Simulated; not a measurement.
Values are calculated unless marked as measured or tabulated.
All-electron atom: the tin ion Sn2+ in [Kr] 4d10 5s1 4f1 (not the ground configuration).

Code: a radial shooting solver on a logarithmic mesh with Libxc functionals. Model: scalar-relativistic Kohn-Sham, BP86, spin-unpolarised, spherical densities, finite nucleus; Fermi nuclear charge, rms radius 4.6519 fm.

Energy parts (eV):
part                       energy
total                 -168072.343
kinetic                175472.237
electron-nucleus      -405277.870
Hartree                 66228.947
exchange-correlation    -4495.657

Orbitals (lengths in bohr, moments of r in powers of bohr; r(max) is where P^2 peaks):
orbital  occ.  eigenvalue (eV)   r(max)      <r^4>
1s          2        -29042.01  0.01877  3.405e-06
2s          2        -4404.533   0.1061  0.0005923
2p          6        -3956.656  0.08493  0.0004260
3s          2        -869.1833   0.3075    0.02645
3p          6        -722.7986   0.3009    0.02799
3d         10        -497.3553   0.2510    0.02548
4s          2        -157.5697   0.7452     0.8532
4p          6        -113.3078   0.7879      1.237
4d         10         -49.1974   0.8852      3.412
5s          1         -30.4523    1.899      39.52
4f          1          -6.4552    4.723       1529

The highest occupied level is 4f at -6.455 eV. The density falls to 0.001 e/bohr^3 at r = 4.21 bohr. Summed over all electrons, <r^2> = 59.32 bohr^2, which gives a Langevin (diamagnetic) susceptibility term of -47 x 10^-6 cm^3/mol.

Run time: the calculation behind this took 0.15 s (wall time) on one thread (processor not recorded).
